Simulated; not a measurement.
Reactions of C$_{3}$H$_{9}$FGeO (`CC[O][GeH]([CH3])[F]`).

Program: an electronic-structure code. Geometries: PBE0-D4/def2-TZVP. ΔE: electronic, gas phase. CCSD(T)/CBS is the MP2 limit (def2-TZVPP, def2-QZVPP) plus CCSD(T) − MP2 in def2-TZVPP, frozen cores. This one scheme is used for every species. DFT in def2-TZVPP. def2 core potentials past Kr. For Ge, Sn outer-core shells are correlated without core-valence functions, which leaves a few kJ/mol of doubt a bond. Scalar relativity is left out up to krypton. Each species was taken in one conformer, which may not be the lowest.

```json
{"reaction": "`CC[O][GeH]([CH3])[F]` + `[OH][SnH3]` → `CC[O][SnH3]` + `[CH3][GeH]([OH])[F]`", "PBE0-D4 (eV)": "0.01"}
{"reaction": "`CC[O][GeH]([CH3])[F]` + `N[SiH](F)Cl` → `CC[O][GeH]([F])[F]` + `C[SiH](N)Cl`", "PBE0-D4 (eV)": "0.75"}
{"reaction": "`CC[O][GeH]([CH3])[F]` + `[SiH3]SS` → `CCSS[SiH3]` + `[CH3][GeH]([OH])[F]`", "PBE0-D4 (eV)": "-0.57"}
{"reaction": "`CC[O][GeH]([CH3])[F]` + H₂S → `[CH3][GeH]([F])[SH]` + `CCO`", "PBE0-D4 (eV)": "-0.14"}
{"reaction": "`CC[O][GeH]([CH3])[F]` + `C#CC#C` → `C#[C][GeH]([CH3])[F]` + `C#COCC`", "PBE0-D4 (eV)": "1.14"}
{"reaction": "`CC[O][GeH]([CH3])[F]` + HCl → `[CH3][GeH]([F])[Cl]` + `CCO`", "PBE0-D4 (eV)": "-0.43"}
{"reaction": "`CC[O][GeH]([CH3])[F]` + `F[SiH3]` → `[CH3][GeH]([F])[SiH2]F` + `CCO`", "PBE0-D4 (eV)": "0.38"}
```

(1) Give the CCSD(T)/CBS values in the same order. (An estimate is asked.)

Largest T1 diagnostic: 0.014, for `C#CC#C`.

Results:

(1) Computed: 0.01, 0.84, -0.56, -0.03, 1.19, -0.32, 0.56 eV.

Wall-clock times of runs on species here (2 to 15 atoms): PBE0-D4/def2-TZVPP single point (19 runs), 0.2 to 17 s each on 2 to 4 threads, plus one NVIDIA H100 GPU for 2 of the runs; PBE0-D4/def2-TZVP vibrational analysis (16 runs), 1.5 s to 9.5 min each on 2 to 4 threads, plus one NVIDIA H100 GPU for 2 of the runs. They ran on various AMD EPYC, Arm Neoverse and Intel Xeon processors (where recorded). Some hosts and some GPUs were shared, so the times are rough. The program was a development build.
